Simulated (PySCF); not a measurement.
Intended: C₃H₇O, doublet, geometry from GFN2-xTB, CCSD/6-31G (PySCF).

Here is a job for PySCF.
```python
from pyscf import gto, scf, cc

mol = gto.Mole()
mol.atom = '''
O 
C  1 1.409594
C  1 1.359771 2 116.111077
C  2 1.520285 1 108.697611 3 -176.459059
H  2 1.100551 1 109.773653 3 -55.467817
H  2 1.100458 5 107.866224 1 -119.395257
H  3 1.076168 1 119.395922 2 20.120315
H  3 1.071449 7 121.166584 1 -151.318060
H  4 1.086520 2 109.899696 6 60.828420
H  4 1.086702 9 108.538345 2 -120.356351
H  4 1.086227 9 109.214829 10 -118.950339
'''
mol.basis = '6-31g'
mol.spin = 1
mol.verbose = 4
mol.build()

mf = scf.UHF(mol)
mf.kernel()

mycc = cc.CCSD(mf, frozen=8)
mycc.kernel()
print('E(CCSD) = %.10f' % mycc.e_tot)
mf.analyze()
```

What the program printed (banner, timings and long lists left out):

```
PySCF version 2.14.0

[INPUT] verbose = 4
[INPUT] num. atoms = 11
[INPUT] num. electrons = 33
[INPUT] charge = 0
[INPUT] spin (= nelec alpha-beta = 2S) = 1
[INPUT] symmetry False subgroup None
[INPUT] Mole.unit = angstrom
[INPUT] Symbol           X                Y                Z      unit          X                Y                Z       unit  Magmom
[...]
nuclear repulsion = 126.235893935101
number of shells = 34
number of NR pGTOs = 116
number of NR cGTOs = 50
basis = 6-31g
ecp = {}

******** <class 'pyscf.scf.uhf.UHF'> ********
method = UHF
initial guess = minao
damping factor = 0
level_shift factor = 0
DIIS = <class 'pyscf.scf.diis.CDIIS'>
diis_start_cycle = 1
diis_space = 8
diis_damp = 0
SCF conv_tol = 1e-09
SCF conv_tol_grad = None
SCF max_cycles = 50
direct_scf = True
direct_scf_tol = 1e-13
number electrons alpha = 17  beta = 16
Set gradient conv threshold to 3.16228e-05
init E= -192.960491288821

cycle= 1 E= -192.331561402838  delta_E= 0.629  |g|= 0.301  |ddm|= 1.98
cycle= 2 E= -192.380554943643  delta_E= -0.049  |g|= 0.148  |ddm|= 0.386
cycle= 3 E= -192.390172834325  delta_E= -0.00962  |g|= 0.0449  |ddm|= 0.132
cycle= 4 E= -192.391697044232  delta_E= -0.00152  |g|= 0.0142  |ddm|= 0.0565
cycle= 5 E= -192.391982593285  delta_E= -0.000286  |g|= 0.00801  |ddm|= 0.0244
cycle= 6 E= -192.392118410934  delta_E= -0.000136  |g|= 0.00291  |ddm|= 0.0226
cycle= 7 E= -192.392135256692  delta_E= -1.68e-05  |g|= 0.00117  |ddm|= 0.00791
cycle= 8 E= -192.39213735097  delta_E= -2.09e-06  |g|= 0.000421  |ddm|= 0.0029
cycle= 9 E= -192.392137628625  delta_E= -2.78e-07  |g|= 0.000153  |ddm|= 0.00108
cycle= 10 E= -192.39213767125  delta_E= -4.26e-08  |g|= 6.16e-05  |ddm|= 0.00042
cycle= 11 E= -192.392137678738  delta_E= -7.49e-09  |g|= 2.44e-05  |ddm|= 0.000186
cycle= 12 E= -192.392137679723  delta_E= -9.85e-10  |g|= 9.73e-06  |ddm|= 6.49e-05
Extra cycle  E= -192.392137679838  delta_E= -1.15e-10  |g|= 6.23e-06  |ddm|= 1.6e-05
converged SCF energy = -192.392137679838  <S^2> = 0.76041851  2S+1 = 2.0103915

******** <class 'pyscf.cc.uccsd.UCCSD'> ********
CC2 = 0
CCSD nocc = (np.int64(9), np.int64(8)), nmo = (42, 42)
frozen orbitals 8
max_cycle = 50
direct = 0
conv_tol = 1e-07
conv_tol_normt = 1e-06
diis_space = 6
diis_start_cycle = 0
diis_start_energy_diff = 1e+09
Init t2, MP2 energy = -0.213540178946775
Init E_corr(UCCSD) = -0.213540178971933
cycle = 1  E_corr(UCCSD) = -0.230486323731608  dE = -0.0169461448  norm(t1,t2) = 0.0621607
[...]
E(UCCSD) = -192.6310963605573  E_corr = -0.2389586807195546
E(CCSD) = -192.6310963606
Total Energy =                        -192.392137679837731
[...]
spin_pop of  2 C 1s       -0.00000
spin_pop of  2 C 2s        0.09396
spin_pop of  2 C 3s       -0.00024
spin_pop of  2 C 2px       0.04193
spin_pop of  2 C 2py       0.83170
spin_pop of  2 C 2pz       0.04575
spin_pop of  2 C 3px      -0.00013
spin_pop of  2 C 3py       0.00517
spin_pop of  2 C 3pz       0.00019
spin_pop of  3 C 1s        0.00000
spin_pop of  3 C 2s       -0.00023
spin_pop of  3 C 3s       -0.00001
spin_pop of  3 C 2px       0.00026
spin_pop of  3 C 2py       0.00016
spin_pop of  3 C 2pz      -0.00052
spin_pop of  3 C 3px      -0.00002
spin_pop of  3 C 3py      -0.00002
spin_pop of  3 C 3pz      -0.00001
spin_pop of  4 H 1s        0.00463
spin_pop of  4 H 2s        0.00004
spin_pop of  5 H 1s        0.00669
spin_pop of  5 H 2s        0.00016
spin_pop of  6 H 1s       -0.04866
spin_pop of  6 H 2s        0.00047
spin_pop of  7 H 1s       -0.05202
spin_pop of  7 H 2s        0.00073
spin_pop of  8 H 1s       -0.00010
spin_pop of  8 H 2s       -0.00000
spin_pop of  9 H 1s       -0.00020
spin_pop of  9 H 2s        0.00002
spin_pop of  10 H 1s       -0.00074
spin_pop of  10 H 2s       -0.00000
 ** Mulliken Spin Density (per atom)  **
spin density of  0 O =      0.08169
spin density of  1 C =     -0.01064
spin density of  2 C =      1.01832
spin density of  3 C =     -0.00039
spin density of  4 H =      0.00467
spin density of  5 H =      0.00685
spin density of  6 H =     -0.04819
spin density of  7 H =     -0.05129
spin density of  8 H =     -0.00011
spin density of  9 H =     -0.00018
spin density of  10 H =     -0.00074
 ** Mulliken pop alpha/beta on meta-lowdin orthogonal AOs **
 ** Mulliken pop       alpha | beta **
In total            17.00000 | 16.00000
 ** Mulliken atomic charges   ( Nelec_alpha | Nelec_beta ) **
charge of  0O =     -0.39613  (     4.23891      4.15722 )
charge of  1C =      0.05383  (     2.96777      2.97841 )
charge of  2C =     -0.07318  (     3.54575      2.52743 )
charge of  3C =     -0.28851  (     3.14406      3.14445 )
charge of  4H =      0.08277  (     0.46095      0.45628 )
charge of  5H =      0.08753  (     0.45966      0.45281 )
charge of  6H =      0.09742  (     0.42720      0.47538 )
charge of  7H =      0.11984  (     0.41444      0.46572 )
charge of  8H =      0.10969  (     0.44510      0.44521 )
charge of  9H =      0.10800  (     0.44591      0.44609 )
charge of  10H =      0.09874  (     0.45026      0.45100 )
Dipole moment(X, Y, Z, Debye):  1.33982,  0.36800,  1.05795
```

Task: Why isn't this the intended calculation, and what should change?

Result: `frozen=8` is the number of core electrons, but PySCF's `frozen` counts orbitals, so valence orbitals are frozen along with the 1s cores. The run ends without an error, but with the wrong result: -192.63110 Eh against -192.81318 Eh for the correct input (114.3 kcal/mol). Mend: give the number of core orbitals, or none as in the mended run.
```diff
-mycc = cc.CCSD(mf, frozen=8)
+mycc = cc.CCSD(mf)
 mycc.kernel()
```
